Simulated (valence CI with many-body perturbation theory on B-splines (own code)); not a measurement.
E1 line list for Pa LXI

Level of theory: relativistic CI+MBPT: three valence electrons over a frozen Dirac-Fock core [Ar] 3d10, a basis of 11 s, 11 p, 10 d, 8 f, 5 g, 2 h functions for each j, with the one-electron correlation potential Σ1 (screened to all orders), the two-electron term Σ2, the three-electron term Σ3, Breit, model QED; selected single and double excitations, second order for the rest, scaled by the run's own slope (own B-spline code, finite nucleus).

The last digits are not significant, and no measured levels were compared; by estimate large intervals hold to a few tenths of a per cent, small ones and those within an open d or f shell to about a per cent.

Lines 51 to 100 of 555 in falling wavelength, among levels below 1535.5 eV, chosen from the strongest by gf and those to the six lowest levels. Wavelengths and rates use the calculated energies. Electric multipoles are in the length gauge, E1 and E2 with the static RPA response of the core. Weak lines are less certain than strong ones. Lines between different terms over intervals too small for the method are left out, as are lines whose strength nearly cancels. The highest levels of a list are the least certain.

Levels are named by their leading jj configuration (3d3/2^4 stands for four electrons in 3d with j = 3/2), which in mixed levels can hold well under half, so a name can repeat and another be missing. Letters in brackets count levels of one name in rising energy.

```csv
λ vac (Å),Upper,Lower,A (s⁻¹),S (a.u.) with core polarisation,S without
78.43,(4p1/2 4p3/2 4d5/2) J=7/2 [a],(4s 4p3/2 4d5/2) J=9/2,7.68e+10,1.46e-01,1.54e-01
78.16,(4p1/2 4p3/2 4f7/2) J=11/2,(4s 4p3/2 4f7/2) J=11/2,4.67e+10,1.32e-01,1.39e-01
78.09,(4p1/2 4p3/2 4d5/2) J=5/2 [b],(4s 4p3/2 4d5/2) J=7/2 [a],4.40e+10,6.20e-02,6.54e-02
78.06,(4p1/2 4p3/2^2) J=3/2,(4s 4p3/2^2) J=5/2,8.01e+10,7.52e-02,7.93e-02
77.86,(4p1/2^2 4p3/2) J=3/2,(4s 4p1/2 4p3/2) J=5/2,1.10e+11,1.02e-01,1.08e-01
77.24,(4p1/2 4p3/2^2) J=5/2,(4s 4p3/2^2) J=5/2,5.02e+10,6.84e-02,7.22e-02
76.28,(4p1/2 4p3/2 4d5/2) J=9/2,(4s 4p3/2 4d5/2) J=9/2,4.89e+10,1.07e-01,1.13e-01
76.01,(4p1/2 4p3/2 4d3/2) J=5/2 [b],(4s 4p3/2 4d3/2) J=7/2,8.45e+10,1.10e-01,1.16e-01
72.49,(4p1/2^2 4p3/2) J=3/2,(4s 4p1/2 4p3/2) J=3/2 [a],2.84e+10,2.13e-02,2.25e-02
66.74,(4s 4p1/2 4d3/2) J=3/2 [a],(4s 4p1/2 4p3/2) J=3/2 [b],3.22e+10,1.89e-02,1.98e-02
62.99,(4s 4p1/2 4d3/2) J=5/2,(4s 4p1/2 4p3/2) J=3/2 [b],6.80e+09,5.03e-03,5.30e-03
61.54,(4s 4p1/2 4d3/2) J=3/2 [a],(4s 4p1/2 4p3/2) J=5/2,1.07e+10,4.94e-03,5.19e-03
59.06,(4p1/2 4d3/2 4d5/2) J=9/2,(4p1/2 4p3/2 4d5/2) J=9/2,7.09e+10,7.21e-02,7.56e-02
58.33,(4s 4p1/2 4d3/2) J=5/2,(4s 4p1/2 4p3/2) J=5/2,4.42e+10,2.60e-02,2.72e-02
58.13,(4s 4p1/2 4d3/2) J=3/2 [a],(4s 4p1/2 4p3/2) J=3/2 [a],1.17e+10,4.55e-03,4.77e-03
57.86,(4s 4p1/2 4d3/2) J=1/2,(4s 4p1/2 4p3/2) J=3/2 [b],4.35e+09,8.31e-04,8.65e-04
57.06,(4s 4p1/2 4d3/2) J=3/2 [b],(4s 4p1/2 4p3/2) J=3/2 [b],1.17e+10,4.27e-03,4.48e-03
55.26,(4s 4p1/2 4d3/2) J=5/2,(4s 4p1/2 4p3/2) J=3/2 [a],1.66e+09,8.30e-04,8.65e-04
55.24,(4s^2 4d3/2) J=3/2,(4s^2 4p3/2) J=3/2,2.19e+10,7.30e-03,7.62e-03
53.21,(4s 4p1/2 4d3/2) J=3/2 [b],(4s 4p1/2 4p3/2) J=5/2,1.29e+09,3.84e-04,3.96e-04
52.52,(4s 4d5/2 4f7/2) J=9/2,(4s 4d5/2^2) J=9/2,5.08e+10,3.63e-02,3.78e-02
51.77,(4s 4p3/2 4f7/2) J=3/2,(4s 4p3/2 4d5/2) J=1/2,1.75e+11,4.79e-02,5.00e-02
51.58,(4s 4p3/2 4f7/2) J=7/2 [a],(4s 4p3/2 4d5/2) J=7/2 [a],8.22e+10,4.45e-02,4.65e-02
51.31,(4s 4d3/2 4f7/2) J=7/2 [b],(4s 4d3/2 4d5/2) J=5/2 [b],1.19e+11,6.33e-02,6.60e-02
51.28,(4s 4p1/2 4d3/2) J=1/2,(4s 4p1/2 4p3/2) J=3/2 [a],1.35e+10,1.80e-03,1.88e-03
51.04,(4p1/2 4p3/2 4f7/2) J=5/2 [b],(4p1/2 4p3/2 4d5/2) J=3/2 [b],1.20e+11,4.73e-02,4.92e-02
50.80,(4s 4d3/2 4f7/2) J=3/2,(4s 4d3/2 4d5/2) J=1/2,2.35e+11,6.07e-02,6.33e-02
50.64,(4s 4p1/2 4d3/2) J=3/2 [b],(4s 4p1/2 4p3/2) J=3/2 [a],3.01e+10,7.71e-03,8.06e-03
50.60,(4s 4p3/2 4f7/2) J=5/2 [b],(4s 4p3/2 4d5/2) J=3/2 [b],1.28e+11,4.91e-02,5.11e-02
50.52,(4s 4p1/2 4f7/2) J=5/2,(4s 4p1/2 4d5/2) J=3/2,3.83e+11,1.46e-01,1.52e-01
50.45,(4s 4d3/2 4f7/2) J=7/2 [b],(4s 4p3/2 4f5/2) J=5/2 [a],7.79e+10,3.95e-02,4.11e-02
50.44,(4s 4p1/2 4f7/2) J=7/2 [b],(4s 4p1/2 4d5/2) J=5/2 [b],3.01e+11,1.52e-01,1.59e-01
50.06,(4s 4p3/2 4f7/2) J=7/2 [a],(4s 4p3/2 4d5/2) J=5/2 [a],2.13e+11,1.05e-01,1.10e-01
49.82,(4s^2 4f7/2) J=7/2,(4s^2 4d5/2) J=5/2,3.85e+11,1.88e-01,1.96e-01
49.81,(4s 4p3/2 4f7/2) J=5/2 [a],(4s 4p3/2 4d5/2) J=3/2 [a],1.99e+11,7.30e-02,7.62e-02
49.74,(4s 4d3/2 4f7/2) J=7/2 [b],(4s 4d3/2 4d5/2) J=7/2 [b],8.43e+10,4.10e-02,4.28e-02
49.65,(4p1/2^2 4f7/2) J=7/2,(4p1/2^2 4d5/2) J=5/2,2.96e+11,1.43e-01,1.49e-01
49.61,(4s 4p1/2 4f7/2) J=7/2 [a],(4s 4p1/2 4d5/2) J=5/2 [a],3.53e+11,1.70e-01,1.78e-01
49.48,(4s 4p1/2 4f7/2) J=9/2,(4s 4p1/2 4d5/2) J=7/2,2.92e+11,1.74e-01,1.82e-01
49.45,(4s 4d3/2 4f7/2) J=5/2 [a],(4s 4d3/2 4d5/2) J=3/2 [a],2.85e+11,1.02e-01,1.06e-01
49.42,(4s 4d3/2 4f7/2) J=7/2 [a],(4s 4d3/2 4d5/2) J=5/2 [a],2.42e+11,1.15e-01,1.20e-01
49.39,(4p1/2 4p3/2 4f7/2) J=7/2 [b],(4p1/2 4p3/2 4d5/2) J=5/2 [a],2.18e+11,1.04e-01,1.08e-01
49.38,(4s 4p3/2 4f7/2) J=7/2 [b],(4s 4p3/2 4d5/2) J=7/2 [b],7.53e+10,3.58e-02,3.74e-02
49.33,(4s 4d3/2 4f7/2) J=9/2 [b],(4s 4d3/2 4d5/2) J=7/2 [b],2.46e+11,1.46e-01,1.52e-01
49.23,(4p1/2 4p3/2 4f7/2) J=5/2 [a],(4p1/2 4p3/2 4d5/2) J=3/2 [a],3.47e+11,1.23e-01,1.28e-01
49.19,(4s 4p3/2 4f7/2) J=9/2 [c],(4s 4p3/2 4d5/2) J=7/2 [b],2.19e+11,1.29e-01,1.34e-01
49.18,(4s 4d3/2 4f7/2) J=5/2 [b],(4s 4p3/2 4f5/2) J=3/2 [a],1.23e+11,4.34e-02,4.53e-02
48.91,(4s 4d3/2 4f7/2) J=9/2 [a],(4s 4d3/2 4d5/2) J=7/2 [a],2.59e+11,1.50e-01,1.56e-01
48.67,(4s 4d3/2 4f7/2) J=11/2,(4s 4d3/2 4d5/2) J=9/2,2.37e+11,1.62e-01,1.69e-01
48.65,(4s 4p3/2 4f7/2) J=3/2,(4s 4p3/2 4d5/2) J=3/2 [a],2.45e+11,5.57e-02,5.82e-02
```

The calculation behind this took 1.7 min (wall time) on one thread of Arm Neoverse V1. The host was shared, so the time is rough.
